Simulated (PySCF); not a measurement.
Al(Cl)3(OH2) (AlCl3H2O), SMILES O.[Cl][Al]([Cl])[Cl] (of its parts, which are bonded in the computed structure), neutral, multiplicity 1. Atoms are numbered in the order given.

```xyz
7

Al     0.0659     0.0301     0.0000
Cl     2.1723     0.1480     0.0000
Cl    -0.9582     0.4802     1.8197
Cl    -0.9582     0.4802    -1.8197
O     -0.4071    -1.8950     0.0000
H     -0.9765    -2.0375    -0.7889
H     -0.9765    -2.0375     0.7889
```

Geometry optimised at PBE-D3(BJ)/def2-SVP. The structure was generated by enumeration; whether it is a known compound was not checked.

Level of theory: PBE-D3(BJ)/def2-SVP (PySCF).

Frequencies are harmonic and unscaled.

| mode | ν (cm⁻¹) | IR (km/mol) | moving atoms (share of kinetic energy) |
|---|---|---|---|
| 1 | 112 | 0.7 | Cl 44 %, O 42 %, H 13 % |
| 2 | 115 | 6.7 | Cl 63 %, O 31 % |
| 3 | 141 | 1.3 | Cl 69 %, Al 17 %, H 8 % |
| 4 | 160 | 15.9 | Cl 55 %, O 20 %, Al 15 %, H 10 % |
| 5 | 191 | 45.5 | Cl 41 %, Al 31 %, O 23 % |
| 6 | 261 | 52.3 | H 96 % |
| 7 | 369 | 5.7 | Cl 85 %, O 12 % |
| 8 | 445 | 30.6 | Al 49 %, O 38 % |
| 9 | 512 | 296.1 | H 53 %, O 21 %, Cl 14 %, Al 12 % |
| 10 | 525 | 78.3 | Al 44 %, Cl 35 %, H 17 % |
| 11 | 622 | 241.5 | Al 55 %, H 23 %, Cl 19 % |
| 12 | 696 | 93.2 | H 67 %, Al 21 %, O 9 % |
| 13 | 1544 | 90.9 | H 93 % |
| 14 | 3584 | 52.9 | H 96 % |
| 15 | 3675 | 169.2 | H 93 % |
